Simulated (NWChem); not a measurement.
System: C$_{2}$H$_{4}$BFO$_{2}$; SMILES [C@H]1(COB1O)F

Here is an NWChem input.

```
start job
memory heap 200 mb stack 900 mb global 1100 mb
geometry units angstroms noautoz
  O      0.972561     1.859129    -0.073414
  B      0.152285     0.793001     0.056975
  O     -1.197116     0.789767    -0.213986
  C     -1.270236    -0.656592     0.019290
  C      0.204591    -0.760282     0.464976
  F      0.990739    -1.616128    -0.302943
  H      1.889440     1.647750     0.150820
  H     -1.475433    -1.191145    -0.912679
  H     -2.033181    -0.883071     0.770786
  H      0.329176    -1.029795     1.519671
end
basis spherical
  * library def2-tzvp
end
dft
  xc pbe0
  iterations 150
  semidirect filesize 400000000
  mulliken
end
task dft energy
```

Structure relaxed at the B3LYP/6-31G* (spherical d) level.

Question: Give the results of this calculation. (PBE0/def2-TZVP.) Quantities: energy (Ha); highest occupied level (eV); orbital gap (eV); dipole (D).

Answer: 
- energy (Ha) = -353.59
- highest occupied level (eV) = -8.40
- orbital gap (eV) = 8.56
- dipole (D) = 1.96
